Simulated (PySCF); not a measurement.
How methods differ on the ionisation energy of Ds⁸⁵⁺

Ds⁸⁵⁺ [Ar] 3d7 (4F) → Ds⁸⁶⁺ [Ar] 3d6 (5D), as a difference of total energies. Computed with PySCF 2.14 in an even-tempered Gaussian basis (16 s from 32 bohr⁻², ratio 2.5; 10 p from 42 bohr⁻², ratio 2.5; 7 d from 42 bohr⁻², ratio 2.5; 4 f from 160 bohr⁻², ratio 2.7; 3 g from 240 bohr⁻², ratio 2.7), with no relativity, point nucleus. Correlated levels: outer shells: [Ne] frozen; virtual orbitals above 40 to 60 times the deepest correlated orbital energy dropped. The calculations carry no spin-orbit coupling.

| method | ionisation energy (eV) |
| --- | --- |
| UHF | 12373.9 |
| LDA | 12370.6 |
| PBE | 12373.0 |
| PBE0 | 12373.8 |
| r2SCAN | 12377.0 |
| M06 | 12371.8 |
| B3LYP | 12374.2 |
| MP2 (outer shells) | 12374.7 |
| SCS-MP2 (outer shells) | 12375.1 |

Spin-orbit coupling is strong in these open shells (close to jj coupling). The scalar numbers leave it out and a first-order estimate fails, so it can dominate the gap to the real levels.

All relativistic terms are absent from these numbers, so their closeness to the reference says little about the methods.

For comparison: 12380 ± 220 eV (theoretical estimate listed by NIST; NIST Atomic Spectra Database, ionization energies).
